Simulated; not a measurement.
Ionisation ladder of cobalt, from Co I to Co XXII. Each ion is in the ground configuration listed by NIST, and IE = E(next ion) - E(this ion). All-electron calculation, Dirac Kohn-Sham, relativistic LDA (MacDonald-Vosko exchange, VWN5 correlation), spin-unpolarised, spherical densities, finite nucleus; open shells fill j = l - 1/2 first; Fermi nuclear charge, rms radius 3.7875 fm. Program: a radial shooting solver on a logarithmic mesh with Libxc functionals.

species   configuration  E (hartree)  IE, Delta-SCF (eV)  -e(HOMO) (eV)   HOMO  <r> HOMO (bohr)  IE, NIST (eV)       kind  error (eV)
Co I       [Ar] 3d7 4s2  -1389.69935               6.734          5.662  4s1/2             2.87          7.881       exp.      -1.147
Co II          [Ar] 3d8  -1389.45189              19.593         12.488  3d5/2             1.14         17.084       exp.      +2.508
Co III         [Ar] 3d7  -1388.73187              36.097         27.305  3d5/2             1.02           33.5  semi-emp.      +2.597
Co IV          [Ar] 3d6  -1387.40533              55.547         45.375  3d5/2            0.941           51.3  semi-emp.      +4.277
Co V           [Ar] 3d5  -1385.36404              77.493         66.131  3d5/2            0.879           79.5  semi-emp.      -2.007
Co VI          [Ar] 3d4  -1382.51622              101.95         89.494  3d3/2            0.827          102.0  semi-emp.        0.0
Co VII         [Ar] 3d3  -1378.76950              128.20         114.75  3d3/2            0.785          128.9  semi-emp.        -0.7
Co VIII        [Ar] 3d2  -1374.05826              156.35         141.97  3d3/2            0.750            158  semi-emp.        -1.5
Co IX          [Ar] 3d1  -1368.31263              186.30         171.03  3d3/2            0.719          186.1       exp.        +0.2
Co X               [Ar]  -1361.46639              275.34         259.95  3p3/2            0.716          275.4  semi-emp.        -0.1
Co XI      [Ne] 3s2 3p5  -1351.34767              306.72         290.89  3p3/2            0.702          305.3  semi-emp.        +1.4
Co XII     [Ne] 3s2 3p4  -1340.07594              338.94         322.69  3p3/2            0.688          336.1  semi-emp.        +2.8
Co XIII    [Ne] 3s2 3p3  -1327.62025              371.94         355.31  3p3/2            0.676            379  semi-emp.        -6.6
Co XIV     [Ne] 3s2 3p2  -1313.95176              408.72         391.63  3p1/2            0.658            410  semi-emp.        -1.3
Co XV      [Ne] 3s2 3p1  -1298.93157              443.27         425.91  3p1/2            0.647            441  semi-emp.        +2.2
Co XVI         [Ne] 3s2  -1282.64186              512.85         495.87  3s1/2            0.648          512.0  semi-emp.        +0.9
Co XVII        [Ne] 3s1  -1263.79510              545.75         529.71  3s1/2            0.639         546.59  semi-emp.        -0.8
Co XVIII           [Ne]  -1243.73919              1397.9         1346.9  2p3/2            0.221         1397.2       exp.        +0.7
Co XIX     [He] 2s2 2p5  -1192.36801              1501.5         1449.2  2p3/2            0.217           1505       exp.        -3.0
Co XX      [He] 2s2 2p4  -1137.19046              1607.5         1554.1  2p3/2            0.213           1606  semi-emp.        +1.5
Co XXI     [He] 2s2 2p3  -1078.11656              1715.8         1661.3  2p3/2            0.210           1724  semi-emp.        -8.2
Co XXII    [He] 2s2 2p2  -1015.06343              1844.7         1788.5  2p1/2            0.204           1844  semi-emp.        +0.7

Reference values: NIST Atomic Spectra Database (exp. = measured, semi-emp. = semi-empirical, theory = theoretical value adopted there). Errors are taken from the NIST values before rounding. The ionisation energy per charge of the ion left behind rises most, in proportion, at Co XVIII ([Ne]), from 32.103 to 77.660 eV. Against the entries that are not theoretical the mean signed error is +0.5 % and the largest +14.7 %. Spin polarisation and multiplet splitting are left out, so open shells lie too high by an amount that depends on their filling.

Beside tabulated values, note that spin-unpolarised runs miss the spin-polarisation part of the exchange energy of open shells.

Time and hardware: 23 timed runs behind this took 0.04 to 3.8 s of wall time each (median 0.06 s), on one thread (processor not recorded).
